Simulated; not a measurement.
Consider the formal exchange of groups at a B–C bond: `N#CBCl` + `BCN=C` → `BCBCl` + `C=NC#N`.

Gas-phase electronic energies from the program, PBE0-D4/def2-TZVP geometries. CCSD(T)/CBS adds triple-zeta CCSD(T) − MP2 to the extrapolated MP2 energy (def2 sets, frozen cores). DFT in def2-TZVPP. B3LYP here is the variant with VWN-RPA as its local correlation; programs differ in this. HSE06 is defined as in plane-wave codes. One conformer a species, not always the lowest.

```csv
level,ΔE (kcal/mol),difference from CCSD(T)/CBS
revPBE-D4,-2.8,-3.2
BLYP-D4,-1.0,-1.4
r2SCAN0-D4,-2.8,-3.2
ωB97M-V,-0.2,-0.6
BLYP,-0.8,-1.2
r2SCAN,-3.1,-3.5
PBE0,-2.7,-3.1
B3LYP,-0.8,-1.2
r2SCAN0,-2.8,-3.2
HSE06,-2.8,-3.2
CAM-B3LYP,-0.3,-0.7
LC-ωPBE,-2.0,-2.4
CCSD(T)/def2-SVP,0.7,0.3
SCS-MP2/def2-TZVPP,1.3,0.9
CCSD/def2-TZVPP,0.9,0.5
HF/def2-QZVPP,0.9,0.5
CCSD(T)/CBS,0.4,0
```

Largest T1 diagnostic among the species: 0.016.

Leaving LDA and LC-ωPBE aside and taking each functional with its dispersion term where it has one, the values, not all of them listed here, spread over 3.0 kcal/mol, from PBE-D4 to B2PLYP. LDA lies −1.3 kcal/mol from PBE without D4.

CCSD(T)/CBS has its own doubt, a few kJ/mol and more with outer-core shells, so smaller differences from it don't rank the levels.

Wall-clock times of runs on species here (5 to 10 atoms): revPBE-D4/def2-TZVPP single point (4 runs), 0.85 to 2.3 s each; PBE0-D4/def2-TZVP vibrational analysis (4 runs), 28 s to 2.1 min each. They ran on 2 threads of Arm Neoverse V1 or Arm Neoverse V2 (where recorded). Some hosts were shared with other jobs. The program was a development build.
